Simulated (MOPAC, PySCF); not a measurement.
C$_{2}$H$_{11}$N$_{3}$Sn, SMILES `C[CH2][Sn]([NH2])([NH2])[NH2]`, neutral singlet in the gas phase. 

Cartesian coordinates (Å):
SMILES: [NH2][Sn]([NH2])([CH2]C)[NH2]
```xyz
17

C      2.3303    -0.0619    -0.3107
C      1.2171    -0.9620     0.2218
Sn    -0.7062     0.0272     0.1089
N     -0.3528     2.0234     0.3976
N     -1.4714    -0.3366    -1.7654
N     -2.1546    -0.3173     1.5344
H      2.3741     0.8907     0.2419
H      2.1830     0.1804    -1.3763
H      3.3197    -0.5428    -0.2205
H      1.3871    -1.2319     1.2776
H      1.1496    -1.9056    -0.3457
H     -1.2269     2.5425     0.4953
H      0.1484     2.4434    -0.3866
H     -1.4926    -1.3296    -2.0033
H     -2.4256     0.0113    -1.8715
H     -1.7971    -0.1464     2.4769
H     -2.4821    -1.2849     1.5254
```
Charge 0, multiplicity 1.

All levels are single points at this geometry (r2SCAN-D4/def2-SVP); Pople sets use spherical d functions. Orbital energies aren't observables, and empty levels follow the basis.

B3LYP/6-311+G** (LANL2DZ on Sn) in PySCF gives HOMO (eV) = -6.82.

**Question.** Estimate the HOMO (eV) from each of these levels: r2SCAN-D4/def2-TZVP in PySCF; B3LYP/LANL2DZ in PySCF; BP86/6-31G* (LANL2DZ on Sn) in PySCF; M06-2X/6-31G* (LANL2DZ on Sn) in PySCF; PBE/6-31G* (LANL2DZ on Sn) in PySCF; SVWN5/6-31G* (LANL2DZ on Sn) in PySCF; PM6 in MOPAC; PM7 in MOPAC.

**Answer.** 
| level | HOMO (eV) |
|---|---|
| r2SCAN-D4/def2-TZVP in PySCF | -5.85 |
| B3LYP/LANL2DZ in PySCF | -6.38 |
| BP86/6-31G* (LANL2DZ on Sn) in PySCF | -5.22 |
| M06-2X/6-31G* (LANL2DZ on Sn) in PySCF | -8.03 |
| PBE/6-31G* (LANL2DZ on Sn) in PySCF | -5.11 |
| SVWN5/6-31G* (LANL2DZ on Sn) in PySCF | -5.20 |
| PM6 in MOPAC | -9.28 |
| PM7 in MOPAC | -9.10 |
